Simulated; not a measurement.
Coupled-cluster diagnostics for ScAlN2 (the lowest singlet isomer of a short search).

Geometry of the singlet (PBE0-D4/def2-TZVP):

Cartesian coordinates in Å:
```
Al -0.804 -0.819 0.142
Sc 0.883 0.899 -0.156
N -0.990 0.925 0.186
N 0.911 -1.005 -0.172
```

Correlated methods freeze 12 core orbitals; core or outer-core shells of Sc are correlated, in sets that lack core-valence functions. In CCSD on the charge 0 triplet the largest single amplitude is 0.60, so its Hartree–Fock determinant may place the open shell otherwise than the density functionals do. The structure comes from a short search, and lower isomers may exist.

Geometry of the charge 0 triplet (PBE0-D4/def2-TZVP):

```tsv
atom	x (Å)	y (Å)	z (Å)
Al1	0.7570	-1.0237	-0.3809
Sc2	-0.7834	1.0605	0.3950
N3	0.5058	0.6838	-0.9154
N4	-0.4793	-0.7206	0.9013
```

Geometry of the charge 0 quintet (PBE0-D4/def2-TZVP):

```xyz
4

Al   -0.6507   -0.2518   -1.2256
Sc    0.6993    0.2707    1.3173
N     0.9931    0.2309   -0.6354
N    -1.0417   -0.2497    0.5437
```

Problem. Estimate the CCSD(T) correlation energy, the shares of MP2 and (T), T1 and the reference's ⟨S²⟩ for: charge 0, singlet, own geometry in def2-TZVPP; charge 0, triplet, own geometry in def2-TZVPP; charge 0, quintet, own geometry in def2-TZVPP; charge 1, doublet, vertical in def2-TZVPP; and the rough time on 4 threads of Arm Neoverse V2 on a shared host.

Solution. 
```json
{"state": "charge 0, singlet, own geometry", "basis": "def2-TZVPP", "correlation (eV)": "-23.407", "MP2 share (%)": "96.2", "(T) share (%)": "6.9", "T1": "0.035", "⟨S²⟩ (pure)": "0.00 (0.00)", "wall time": "21 s", "remarks": "restricted SCF unstable"}
{"state": "charge 0, triplet, own geometry", "basis": "def2-TZVPP", "correlation (eV)": "-19.603", "MP2 share (%)": "92.0", "(T) share (%)": "5.3", "T1": "0.131", "⟨S²⟩ (pure)": "2.96 (2.00)", "wall time": "3.4 min", "remarks": "flagged by the program, large T1 (0.131), spin-contaminated (⟨S²⟩ 2.96)"}
{"state": "charge 0, quintet, own geometry", "basis": "def2-TZVPP", "correlation (eV)": "-20.291", "MP2 share (%)": "88.2", "(T) share (%)": "5.9", "T1": "0.081", "⟨S²⟩ (pure)": "6.09 (6.00)", "wall time": "92 s", "remarks": "large T1 (0.081)"}
{"state": "charge 1, doublet, vertical", "basis": "def2-TZVPP", "correlation (eV)": "-21.001", "MP2 share (%)": "86.3", "(T) share (%)": "6.7", "T1": "0.140", "⟨S²⟩ (pure)": "1.73 (0.75)", "wall time": "85 s", "remarks": "flagged by the program, large T1 (0.140), spin-contaminated (⟨S²⟩ 1.73)"}
```
Customary marks for T1 are 0.02 (closed shells), 0.045 (open shells) and about 0.05 (3d metals). T1 exceeds 0.02 in 4 of 4 rows and 0.045 in 3; the higher it lies, the less the single-reference result can be trusted.
